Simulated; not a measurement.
W LVI, 19 electrons, occupied as [Ne] 3p6 3d1 4f2 (not the ground configuration).

Method: scalar-relativistic Kohn-Sham, XLYP, spin-polarised, spherical densities, finite nucleus; open shells are filled with parallel spins first (spin-orbit coupling, left out, can overturn this in heavy ions); Fermi nuclear charge, rms radius 5.3658 fm; computed with a radial shooting solver on a logarithmic mesh with Libxc functionals.

Energy parts (hartree):
| part | energy |
|---|---|
| total | -12881.2822 |
| kinetic | 14438.8623 |
| electron-nucleus | -28657.0042 |
| Hartree | 1515.1756 |
| exchange-correlation | -178.3158 |

Orbitals (lengths in bohr, moments of r in powers of bohr; r(max) is where P^2 peaks):
\begin{tabular}{lrrrr}
orbital & occ. & eigenvalue (hartree) & <r^4> & r(max) \\ \hline
1s up & 1 & -2703.292 & 5.808e-07 & 0.01146 \\
1s down & 1 & -2703.291 & 5.807e-07 & 0.01146 \\
2s up & 1 & -585.3527 & 0.00008343 & 0.06540 \\
2s down & 1 & -585.1085 & 0.00008329 & 0.06538 \\
2p up & 3 & -531.0709 & 0.00006461 & 0.05359 \\
2p down & 3 & -530.8791 & 0.00006447 & 0.05357 \\
3s up & 0 & -226.2441 & 0.002377 & 0.1775 \\
3s down & 0 & -225.6244 & 0.002374 & 0.1774 \\
3p up & 3 & -210.1274 & 0.002378 & 0.1737 \\
3p down & 3 & -209.5134 & 0.002374 & 0.1737 \\
3d up & 1 & -195.1615 & 0.001585 & 0.1383 \\
3d down & 0 & -194.5668 & 0.001581 & 0.1382 \\
4p up & 0 & -111.1566 & 0.02959 & 0.3613 \\
4p down & 0 & -110.7140 & 0.03009 & 0.3622 \\
4d up & 0 & -105.0259 & 0.02631 & 0.3427 \\
4d down & 0 & -104.5458 & 0.02682 & 0.3436 \\
4f up & 2 & -100.6330 & 0.01588 & 0.2682 \\
4f down & 0 & -100.0166 & 0.01621 & 0.2685 \\
5f up & 0 & -63.61861 & 0.1562 & 0.5631 \\
\end{tabular}

The highest occupied level is 4f up at -2738.4 eV. The configuration is held as typed, so some empty levels lie below it. The density falls to 0.001 e/bohr^3 at r = 0.81 bohr.

Cost: the run behind this took 0.2 s of wall time on one thread (processor not recorded).
